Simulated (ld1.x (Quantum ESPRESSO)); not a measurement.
## Wu–Cohen ultrasoft dataset for bromine, scalar-relativistic all-electron reference.

ld1.x (Quantum ESPRESSO) 7.5 input, shortened:

```
&input
   title='Br', zed=35., rel=1, dft='WC', iswitch=3,
   config='[Ar] 3d10 4s2 4p5'
 /
 &inputp
   pseudotype=3, tm=.true., lloc=-1, rcloc=1.25,
   nlcc=.false.
 /
6
4S  1  0   2.00   0.00  1.35  1.70  0.0
4S  1  0   0.00   1.45  1.35  1.70  0.0
4P  2  1   5.00   0.00  1.35  1.55  0.0
4P  2  1   0.00   0.65  1.35  1.55  0.0
3D  3  2  10.00   0.00  0.95  1.30  0.0
3D  3  2   0.00  -1.45  0.95  1.30  0.0
 &test
   configts(1)='3d10 4s2 4p5'
 /
```

All-electron outer shells of the reference configuration (Wu–Cohen, scalar-relativistic, ld1.x):

```csv
shell,level (eV),outermost node (bohr),outermost maximum (bohr)
3s,-237.75,0.23,0.48
3p,-173.35,0.21,0.48
3d,-66.72,–,0.43
4s,-20.16,0.67,1.41
4p,-7.86,0.70,1.66
```

Results:

| Quantity | Value |
| --- | --- |
| Configuration tests | test run stopped at test 4 of 7 (negative rho), 2 before it not solved; not counted: 3d10 4s2 4p3 (solver errors, printed error -2961 eV); 3d10 4s2 4p2 (solver errors, printed error -2766 eV) |
| Lowest eigenvalue of the overlap operator | 0.16 (d channel) |

A Bessel basis up to 400 Ry misses an occupied level by 0.37 Ry, so cutoffs and ghosts were not judged.

Generation and tests took about 2.8 s on one core of a shared server CPU.
